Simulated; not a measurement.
`[OH][SnH2][O][SiH3]` + `CNC` → `C[N](C)[SnH2][OH]` + `O[SiH3]`  (ligand exchange at the Sn–O bond)

Gas-phase electronic energies from the program, PBE0-D4/def2-TZVP geometries. CCSD(T)/CBS adds triple-zeta CCSD(T) − MP2 to the extrapolated MP2 energy (def2 sets, frozen cores). DFT in def2-TZVPP. Elements past krypton have def2 core potentials. For Sn outer-core shells are correlated without core-valence functions, which leaves a few kJ/mol of doubt a bond. One conformer a species, not always the lowest.

(1) Is it downhill or uphill in electronic energy at CCSD(T)/CBS, and by how much? (An estimate is asked.)

(2) What do these levels give: ωB97M-V, PBE, SCS-MP2/def2-TZVPP, CCSD(T)/def2-TZVPP, HF/CBS(def2), CCSD/CBS(def2)? (Best estimate.)

Largest T1 diagnostic among the species: 0.014.

## Answers

(1) Computed: Uphill: ΔE = +48.6 kJ/mol.

(2) The calculation gave: ωB97M-V 51.4, PBE 49.3, SCS-MP2/def2-TZVPP 50.4, CCSD(T)/def2-TZVPP 48.5, HF/CBS(def2) 72.0, CCSD/CBS(def2) 51.4 kJ/mol.

In def2-TZVPP, CCSD(T) changes the Hartree–Fock value by −21.8 kJ/mol (the triples alone add −2.8 kJ/mol) and MP2 changes it by −25.6 kJ/mol. The D4 term adds −5.2 kJ/mol with B3LYP and −2.8 kJ/mol with PBE0; it sums over pairs of atoms, weighted by their polarisabilities, and B3LYP, whose exchange is more repulsive, gets the larger term.

B3LYP here is the variant with VWN-RPA as its local correlation; programs differ in this.

Wall-clock times of runs on species here (6 to 14 atoms): PBE0-D4/def2-TZVPP single point (4 runs), 1 to 2.7 s each on 2 to 4 threads, plus one NVIDIA H100 GPU for one of the runs; PBE0-D4/def2-TZVP vibrational analysis (3 runs), 22 s to 1.9 min each on 2 to 4 threads. They ran on AMD EPYC 7R13 or Arm Neoverse V2 (where recorded). Some hosts and some GPUs were shared, and the program was a development build.
